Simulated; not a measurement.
`CC(F)BF` + CH₃OH → `COBF` + `CCF`  (ligand exchange at a B–C bond)

Calculated with an electronic-structure code (gas phase, PBE0-D4/def2-TZVP geometries, no zero-point term in ΔE). CCSD(T)/CBS is the MP2 limit (def2-TZVPP, def2-QZVPP) plus CCSD(T) − MP2 in def2-TZVPP, frozen cores. This one scheme is used for every species. Functionals use def2-TZVPP. B3LYP here is the variant with VWN-RPA as its local correlation; programs differ in this. Each species was taken in one conformer, which may not be the lowest.

| level | ΔE (eV) |
| --- | --- |
| B3LYP-D4 | -1.70 |
| r2SCAN | -1.70 |
| MP2/def2-TZVPP | -1.71 |
| CCSD/def2-TZVPP | -1.69 |

(1) What does CCSD(T)/CBS give? (Best estimate.)

Largest T1 diagnostic among the species: 0.013.

Results:

(1) The program gave: -1.66 eV. The listed levels differ from it by -0.04, -0.04, -0.05, -0.03 eV.

In def2-TZVPP, CCSD(T) changes the Hartree–Fock value by +0.08 eV (the triples alone add +0.00 eV) and MP2 changes it by +0.06 eV.

CCSD(T)/CBS has its own doubt, a few kJ/mol and more with outer-core shells, so smaller differences from it don't rank the levels.

Wall-clock times of runs on species here (6 to 10 atoms): PBE0-D4/def2-TZVPP single point (4 runs), 1.2 to 2 s each on 2 to 4 threads; CCSD(T)/def2-QZVPP single point, 87 s on 2 threads. The processor was Arm Neoverse V2 (where recorded). Some hosts were shared, and the program was a development build.
